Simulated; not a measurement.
Cost and result up the ladder for (Me)3Zr-O-SiH3 (C3H12OSiZr) (18 atoms). The state is a singlet with charge 0. Geometry: PBE0-D4/def2-SVP.

```xyz
18

Zr   -0.150    0.221   -0.281
C     1.229    1.927   -0.620
C    -0.390   -0.862   -2.202
C    -2.117    1.056    0.319
O     0.552   -0.943    1.099
Si    1.161   -1.941    2.279
H     1.581    2.392    0.320
H     0.714    2.714   -1.204
H     2.124    1.623   -1.194
H    -1.454   -1.097   -2.390
H     0.176   -1.808   -2.265
H    -0.046   -0.215   -3.033
H    -2.739    1.243   -0.577
H    -2.697    0.403    0.994
H    -1.983    2.027    0.833
H     1.347   -1.174    3.548
H     0.215   -3.070    2.528
H     2.478   -2.496    1.847
```

The program on 4 threads of Arm Neoverse V2 on a shared host. Times are rough, and most runs start from the orbitals of an earlier one. PBE0-D4/def2-TZVPD serves as the yardstick here, not as an exact answer. Differences are given only for rows in sets of like size (and for xTB, whose basis is part of the method), since another set adds its own error. Binding counts from free atoms at the same level (Zr triplet, C triplet, O triplet, Si triplet, H doublet; other spins of the atoms weren't run), without zero-point energy or a counterpoise term.

In the def2 sets Zr takes a core potential; there is no spin–orbit coupling. Correlated methods freeze 9 core orbitals; core or outer-core shells of Zr are correlated, in sets that lack core-valence functions. The rows differ in basis, and correlated rows in double-zeta sets carry the largest basis error.

Correlated methods converge slowly with the basis, most of all in double-zeta sets.

```csv
level,functions,binding energy per atom (eV),difference from PBE0-D4/def2-TZVPD (eV)
LDA (SPW92)/def2-TZVP,273,4.35,0.48
BLYP-D4/def2-TZVPD,342,3.87,0.01
BLYP-D4/def2-TZVP,273,3.87,0.01
PBE0-D4/def2-SVP,165,3.88,–
CCSD(T)/def2-SVP,165,3.70,–
MP2/def2-TZVP,273,3.79,-0.08
PBE0-D4/def2-TZVP,273,3.86,0.00
PBE0-D4/def2-TZVPD,342,3.86,0.00
```

(1) Estimate how long each takes.

Answers

(1) LDA (SPW92)/def2-TZVP 1.9 s; PBE0-D4/def2-SVP 2.4 s; BLYP-D4/def2-TZVP 3.9 s; MP2/def2-TZVP 4.4 s; PBE0-D4/def2-TZVP 4.7 s; BLYP-D4/def2-TZVPD 6.5 s; PBE0-D4/def2-TZVPD 7 s; CCSD(T)/def2-SVP 61 s. On shared hardware such times vary by a factor of up to 3.
